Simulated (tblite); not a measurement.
Compound: C4H11GaGeO.
Bonds: C1–C2 (double), C2–Ge3, Ge3–C4, Ge3–C5, Ge3–O6, O6–Ga7. Hydrogens: H8, H9 on C1; H10 on C2; H11, H12, H13 on C4; H14, H15, H16 on C5; H17, H18 on Ga7.

Computed with GFN2-xTB (tblite), gas phase: L-BFGS steps from a force-field or distance-geometry start until the largest atomic force falls under 0.01 eV/Å.

Step 6: E = -580.7684 eV
```
atom  x, y, z in Å  |  force x, y, z in eV/Å
C1     -1.6339   -2.0004   -1.1699   -0.088  -0.090  -0.172
C2     -0.9247   -1.7124   -0.0939   -0.077  -0.386   0.082
Ge3     0.2783   -0.1879    0.0700   -0.076   0.166   0.099
C4      1.9013   -0.1663   -1.0330    0.279  -0.062  -0.100
C5      0.8351    0.1114    1.9321    0.269   0.105   0.584
O6     -0.7121    1.2142   -0.3971    0.087  -0.329  -0.059
Ga7    -1.3477    2.7342   -0.0378    0.084  -0.014  -0.196
H8     -2.2699   -2.8762   -1.2453    0.034   0.148   0.069
H9     -1.6038   -1.3590   -2.0396    0.001  -0.043   0.041
H10    -0.9723   -2.3599    0.7761   -0.033  -0.038  -0.081
H11     1.7176   -0.5243   -2.0394   -0.006   0.141  -0.137
H12     2.3083    0.8517   -1.0576   -0.014  -0.397  -0.046
H13     2.6102   -0.8602   -0.5732    0.023   0.269  -0.082
H14     1.9205    0.0216    2.0009   -0.065  -0.023   0.000
H15     0.4084   -0.6196    2.6144   -0.051  -0.054  -0.010
H16     0.5752    1.1004    2.3151   -0.087  -0.038  -0.186
H17    -0.3419    3.7236    0.4938    0.143   0.459   0.240
H18    -2.7572    2.9153   -0.5269   -0.424   0.186  -0.046
```

Step 7: E = -580.8074 eV
```
atom  x, y, z in Å  |  force x, y, z in eV/Å
C1     -1.6395   -2.0097   -1.1696   -0.114  -0.075  -0.266
C2     -0.9271   -1.7300   -0.0942   -0.022  -0.250   0.106
Ge3     0.2772   -0.1952    0.0763    0.114   0.101   0.080
C4      1.9095   -0.1634   -1.0409    0.153  -0.116  -0.113
C5      0.8392    0.1150    1.9453    0.162   0.035   0.451
O6     -0.7178    1.2032   -0.3807    0.117  -0.383  -0.147
Ga7    -1.3217    2.7421   -0.0947   -0.175   0.231  -0.054
H8     -2.2843   -2.8802   -1.2605    0.090   0.186   0.129
H9     -1.6045   -1.3618   -2.0368    0.008  -0.075   0.082
H10    -0.9747   -2.3683    0.7812   -0.043  -0.086  -0.084
H11     1.7253   -0.5238   -2.0510   -0.014   0.184  -0.006
H12     2.3228    0.8533   -1.0691   -0.064  -0.428  -0.016
H13     2.6170   -0.8610   -0.5831    0.009   0.288  -0.079
H14     1.9240    0.0256    2.0109   -0.065  -0.036   0.023
H15     0.4040   -0.6181    2.6224    0.009  -0.013  -0.019
H16     0.5744    1.1041    2.3241   -0.078  -0.051  -0.196
H17    -0.3584    3.7438    0.5174    0.098   0.352   0.141
H18    -2.7742    2.9306   -0.5086   -0.185   0.136  -0.031
```

**Question.** Estimate the geometry and energy of step 8. (The exact step hangs on the optimiser's Hessian estimate; all steps are aligned on step 7, rigid shifts and turns removed.)

**Answer.** E = -580.8323 eV, largest force 0.350 eV/Å
```
atom  x, y, z in Å  |  force x, y, z in eV/Å
C1     -1.6439   -2.0167   -1.1720   -0.028  -0.020  -0.152
C2     -0.9293   -1.7458   -0.0948    0.032  -0.075   0.042
Ge3     0.2785   -0.1990    0.0830    0.216  -0.042   0.073
C4      1.9164   -0.1641   -1.0483   -0.027  -0.128  -0.068
C5      0.8443    0.1175    1.9613    0.033  -0.034   0.181
O6     -0.7203    1.1900   -0.3724    0.035  -0.175  -0.169
Ga7    -1.3065    2.7509   -0.1341   -0.238   0.250   0.055
H8     -2.2931   -2.8803   -1.2683    0.051   0.118   0.133
H9     -1.6048   -1.3646   -2.0342    0.015  -0.052   0.045
H10    -0.9773   -2.3765    0.7837   -0.057  -0.142  -0.068
H11     1.7301   -0.5200   -2.0598   -0.027   0.157   0.022
H12     2.3319    0.8474   -1.0773   -0.053  -0.299  -0.003
H13     2.6231   -0.8568   -0.5907    0.064   0.190  -0.051
H14     1.9267    0.0275    2.0184   -0.008  -0.038   0.073
H15     0.4008   -0.6182    2.6282    0.038  -0.006   0.031
H16     0.5720    1.1069    2.3268   -0.067  -0.016  -0.144
H17    -0.3678    3.7643    0.5359    0.018   0.216   0.028
H18    -2.7897    2.9437   -0.4972    0.001   0.097  -0.028
```

The energy changes by -0.0249 eV. The first-order estimate −F·Δx gives -0.0374 eV and the mean of the old and new forces, exact on a quadratic surface, -0.0248 eV. The step makes an angle of 64° with the force vector and moves no atom by more than 0.043 Å.

The cost below is that of the whole relaxation. The run took 2.1 s on Arm Neoverse N1, one thread, no GPU, shared host with 64 logical CPUs at a one-minute load of 56.
